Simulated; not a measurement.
The program was given this input:
Input:
```yaml
crystal:
  periodic: [false, false, false]
  atoms:
    - {symbol: B, position_ang: [-0.85821139, 0.10739517, -0.15583823]}
    - {symbol: N, position_ang: [0.69923672, -0.10831351, -0.09977272]}
    - {symbol: H, position_ang: [-1.46270089, -0.95255085, 0.11348944]}
    - {symbol: H, position_ang: [-1.25784084, 1.05119416, 0.59906258]}
    - {symbol: H, position_ang: [1.14447758, 0.79761676, 0.05102349]}
    - {symbol: H, position_ang: [0.97246411, -0.67504134, 0.71402463]}
basis:
  gaussian:
    orbitals: 6-311G__.json
total_charge: -1
magnetization: {spin_polarized: true, initial_magnetization: 1}
correlation: {method: ccsd_t}
```
The basis file holds 6-311G** in the JSON format of the Basis Set Exchange.

Problem. Predict the T1 diagnostic from CCSD(T)/6-311G**.

Solution. 0.012

Problem. What is the computed MP2 correlation energy (CCSD(T)/6-311G**)?

Solution. -0.2932 Eh

Problem. What number of basis functions does CCSD(T)/6-311G** give?

Solution. 60

Problem. What is the computed total energy (CCSD(T)/6-311G**)?

Solution. -163.484217 Ry

Problem. Predict the coupled-cluster correlation energy (without the perturbative part) from CCSD(T)/6-311G**.

Solution. -0.3206 Eh

Problem. What SCF-reference <S^2> does CCSD(T)/6-311G** give?

Solution. 0.755

A gas-phase anion may not be bound at this level; its values then depend on the basis.
